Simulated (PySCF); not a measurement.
# Field gradients at the hydrogen positions

Compound: C₈H₁₀NO (charge -1).
Atom-mapped SMILES: `[CH3:1][N:2]([CH3:3])[c:4]1[cH:5][cH:6][cH:7][cH:8][c:9]1[O-:10]` (hydrogens: H11, H12, H13 on C1; H14, H15, H16 on C3; H17 on C5; H18 on C6; H19 on C7; H20 on C8)

Structure used (PBE0-D3(BJ)/def2-SVP), in Å, numbered top down from 1:
```
atom  x, y, z in Å
C1    -2.3372    0.1256    1.0413
N2    -1.6920   -0.3066   -0.1801
C3    -2.3483    0.2304   -1.3528
C4    -0.2766   -0.0542   -0.1753
C5     0.5899   -1.1391   -0.2248
C6     1.9823   -0.9850   -0.2246
C7     2.4907    0.3198   -0.1729
C8     1.6501    1.4224   -0.1222
C9     0.2104    1.3158   -0.1187
O10   -0.5595    2.3126   -0.0699
H11   -1.8550   -0.3663    1.9015
H12   -2.2793    1.2222    1.1887
H13   -3.4005   -0.1814    1.0317
H14   -1.8754   -0.1853   -2.2572
H15   -2.2904    1.3357   -1.4049
H16   -3.4120   -0.0757   -1.3593
H17    0.1329   -2.1347   -0.2645
H18    2.6465   -1.8532   -0.2637
H19    3.5775    0.4758   -0.1719
H20    2.0571    2.4389   -0.0813
```

Level: PBE0/pcSseg-1 (PySCF, non-relativistic); Q(2H) = 0.00286 b; rigid geometry, the same for H and D, with no vibrational averaging.

Question: Rank these positions by the coupling χzz of a deuteron there, largest first.
A. H18 (aromatic hydrogen)
B. H19 (aromatic hydrogen)
C. H13 (methyl hydrogen)
D. H12 (methyl hydrogen)

Answer: A (213 kHz), B (206 kHz), C (192 kHz), D (180 kHz).

What are Vzz, η and χzz (234.96 MHz × Q × Vzz) at all hydrogens?

| atom | bonded to | bond length (Å) | Vzz (au) | η | χzz (kHz) |
| --- | --- | --- | --- | --- | --- |
| H11 | C1 | 1.102 | 0.2909 | 0.05 | 196 |
| H12 | C1 | 1.108 | 0.2676 | 0.02 | 180 |
| H13 | C1 | 1.107 | 0.2854 | 0.06 | 192 |
| H14 | C3 | 1.102 | 0.2910 | 0.05 | 196 |
| H15 | C3 | 1.108 | 0.2677 | 0.02 | 180 |
| H16 | C3 | 1.107 | 0.2854 | 0.06 | 192 |
| H17 | C5 | 1.096 | 0.3066 | 0.04 | 206 |
| H18 | C6 | 1.094 | 0.3168 | 0.10 | 213 |
| H19 | C7 | 1.098 | 0.3061 | 0.06 | 206 |
| H20 | C8 | 1.096 | 0.3108 | 0.07 | 209 |

How does χzz go with the bond length over the 10 C–H bonds?

A straight-line fit has a slope of -19.9 kHz for each 0.01 Å, with a correlation coefficient of -0.96, over lengths from 1.094 to 1.108 Å. The longer bonds have the smaller couplings here.

Give the 2H NMR doublet splittings at H20 for a magnetic field along the z, y and x axes of the gradient: 3χ/2, 3χ(1 + η)/4, 3χ(1 − η)/4.

With |χ| = 208.9 kHz and η = 0.069: 313, 167 and 146 kHz, to first order and without motion.

Isolated species at its PBE0-D3(BJ)/def2-SVP geometry, gas phase. The pcSseg-1 basis has no diffuse functions, a weakness for an anion. The small basis limits the accuracy of the gradients.

The run behind these numbers computed NMR shieldings as well. Time: 88 s wall, 78 s CPU. Hardware: Arm Neoverse N1, one thread, on a shared host.
